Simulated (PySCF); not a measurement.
# Ionisation energy of Bk⁵²⁺ by level of theory

Bk⁵²⁺ [Kr] 4d9 [4d3/2^4 4d5/2^5, M_J = 5/2] → Bk⁵³⁺ [Kr] 4d8 [4d3/2^4 4d5/2^4, M_J = 4], as a difference of total energies. All numbers are calculated (PySCF 2.14, the two-component X2C-1e Hamiltonian, in an even-tempered Gaussian basis (16 s from 8 bohr⁻², ratio 2.8; 14 p from 10 bohr⁻², ratio 2.8; 9 d from 10 bohr⁻², ratio 2.8; 3 f from 45 bohr⁻², ratio 3)). Correlated levels: [Ar] 3d10 frozen; the 90 highest virtual spinors dropped. "Screened" scales the spin-orbit matrix elements by Boettger's factors to mimic the two-electron term; Breit and QED terms are absent.

| method | ionisation energy (eV) |
| --- | --- |
| GHF (spin-free) | 3182.7 |
| GMP2 (spin-free) | 3183.2 |
| GHF (screened spin-orbit) | 3152.8 |
| GMP2 (screened spin-orbit) | 3153.3 |

Breit and QED terms and the two-electron picture change are absent.

The spin-free rows relax to the high-spin LS determinant and lack the spin-orbit shift.

The labels give the starting determinants; with spin-orbit coupling the two ends relaxed to ⟨J²⟩ = 8.75, ⟨L²⟩ = 6.30, ⟨S²⟩ = 1.05 and ⟨J²⟩ = 20.00, ⟨L²⟩ = 13.58, ⟨S²⟩ = 1.98.

For comparison: 3154 ± 4 eV (theoretical estimate listed by NIST; NIST Atomic Spectra Database, ionization energies).
